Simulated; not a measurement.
Reactions of `C[SiH](F)[SnH3]`.

Program: an electronic-structure code. Geometries: PBE0-D4/def2-TZVP. ΔE: electronic, gas phase. CCSD(T)/CBS is the MP2 limit (def2-TZVPP, def2-QZVPP) plus CCSD(T) − MP2 in def2-TZVPP, frozen cores. This one scheme is used for every species. Elements past krypton have def2 core potentials. For Se, Sn outer-core shells are correlated without core-valence functions, which leaves a few kJ/mol of doubt a bond. Scalar relativity is left out up to krypton. Each species was taken in one conformer, which may not be the lowest.

```tsv
reaction	CCSD(T)/CBS(def2) (kcal/mol)
`C[SiH](F)[SnH3]` + `N[SiH2]F` → `C[SiH](F)N[SiH2]F` + `[SnH4]`	-14.3
`C[SiH](F)[SnH3]` + `C#C[SeH]` → `C[SiH](F)[SeH]` + `C#[C][SnH3]`	?
`C[SiH](F)[SnH3]` + H₂S → `[SH][SnH3]` + `C[SiH2]F`	-10.2
`C[SiH](F)[SnH3]` + `OCF` → `FC[O][SnH3]` + `C[SiH2]F`	-2.0
```

Problem. Fill in the missing values. (Best estimate.)

Solution. Computed: `C[SiH](F)[SnH3]` + `C#C[SeH]` → `C[SiH](F)[SeH]` + `C#[C][SnH3]`: -27.6 kcal/mol.

Largest T1 diagnostic: 0.014, for `C#[C][SnH3]`.

Wall-clock times of runs on species here: PBE0-D4/def2-TZVP vibrational analysis (11 runs), 2.9 s to 1.9 min each. They ran on 2 to 4 threads of various AMD EPYC and Arm Neoverse processors (where recorded), plus one NVIDIA H100 GPU for one of the runs. Some shared hosts and GPUs; development build.
